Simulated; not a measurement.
Question: These are the eigenvalues of the occupied orbitals of an atom or ion with whole-number occupations (Ry). Calculated with a radial shooting solver on a logarithmic mesh with Libxc functionals: scalar-relativistic Kohn-Sham, r2SCAN, spin-polarised, spherical densities, finite nucleus; meta-GGA in the generalised Kohn-Sham scheme; Fermi nuclear charge, rms radius of each element as measured or else 0.836 A^(1/3) + 0.57 fm.

1s down: -12192.88
1s up: -12192.88
2s up: -2421.255
2s down: -2421.246
2p up: -1887.321
2p down: -1887.313
3s up: -640.8277
3s down: -640.8277
3p up: -496.7111
3p down: -496.7108
3d up: -398.3760
3d down: -398.3718
4s up: -178.6600
4s down: -178.6552
4p up: -131.7989
4p down: -131.7958
4d up: -94.14752
4d down: -94.14284
4f up: -57.64703
4f down: -57.64223
5s up: -44.63350
5s down: -44.61727
5p up: -29.43460
5p down: -29.42251
5d up: -16.10839
5d down: -16.09972
6s up: -8.43090
6s down: -8.37240
6p up: -4.72128
6p down: -4.57529
5f up: -3.86817
5f down: -3.83681
6d up: -1.80972
7d up: -0.61773

Which element is it, and in what charge state? The configuration may be excited. Open shells, if any, are filled with parallel spins first.

Answer: Z = 106, seaborgium, charge +2: Sg2+ in [Rn] 5f14 6d3 7d1. The list shows which subshells hold electrons but not how many an open one holds; the 1s level, -6096.4 hartree, gives Z - s = 110.4 by -(Z - s)^2/2, which with screening and relativity narrows Z to a few neighbours, and the depths of the outer levels then fix element, charge and occupations together.

Cost: the run behind this needed 0.32 s (wall time) on one thread (processor not recorded).
